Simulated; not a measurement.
Calculated with an electronic-structure code (gas phase, PBE0-D4/def2-TZVP geometries, no zero-point term in ΔE). CCSD(T)/CBS adds triple-zeta CCSD(T) − MP2 to the extrapolated MP2 energy (def2 sets, frozen cores). This one scheme is used for every species. def2 core potentials past Kr. For Se, Sn outer-core shells are correlated without core-valence functions, which leaves a few kJ/mol of doubt a bond. Scalar relativity is left out up to krypton. One conformer a species, not always the lowest.

Reaction (ligand exchange at the Sn–N bond): `C[O][SnH2][NH2]` + H₂Se → `C[O][SnH2][SeH]` + NH₃

```json
{"species": "`C[O][SnH2][NH2]`", "CCSD(T)/CBS(def2) energy (Eh)": "-386.16145"}
{"species": "H₂Se", "CCSD(T)/CBS(def2) energy (Eh)": "-2401.89790"}
{"species": "`C[O][SnH2][SeH]`", "CCSD(T)/CBS(def2) energy (Eh)": "-2731.58380"}
{"species": "NH₃", "CCSD(T)/CBS(def2) energy (Eh)": "-56.50880"}
```

Task: Work out ΔE.

Result: ΔE = (-2731.58380) + (-56.50880) − (-386.16145) − (-2401.89790) = -0.03325 Eh = -87.3 kJ/mol.

Task: What do rigid-rotor, harmonic-oscillator terms from PBE0-D4/def2-TZVP frequencies (298.15 K, 1 bar) make of the CCSD(T)/CBS value? (Estimate.)

Result: Computed: ΔZPE = +9.8 kJ/mol, ΔH = -76.6 kJ/mol, ΔS = -4 J/(mol·K), ΔG = -75.5 kJ/mol.

Largest T1 diagnostic among the species: 0.013.

At CCSD(T), def2-SVP lies +6.0 kJ/mol from the extrapolated value and def2-TZVPP +7.5 kJ/mol. Leaving LDA and LC-ωPBE aside and taking each functional with its dispersion term where it has one, the values, not all of them listed here, spread over 11.1 kJ/mol, from HSE06-D4 to CAM-B3LYP-D4. LDA lies +3.2 kJ/mol from PBE without D4.

Wall-clock times of runs on species here (3 to 11 atoms): LC-wPBE/def2-TZVPP single point (4 runs), 0.72 to 7 s each; PBE0-D4/def2-TZVP vibrational analysis (4 runs), 4.5 s to 7.6 min each. They ran on 2 to 4 threads of AMD EPYC 7R13 or Arm Neoverse V2 (where recorded). Some hosts were shared with other jobs. The program was a development build.
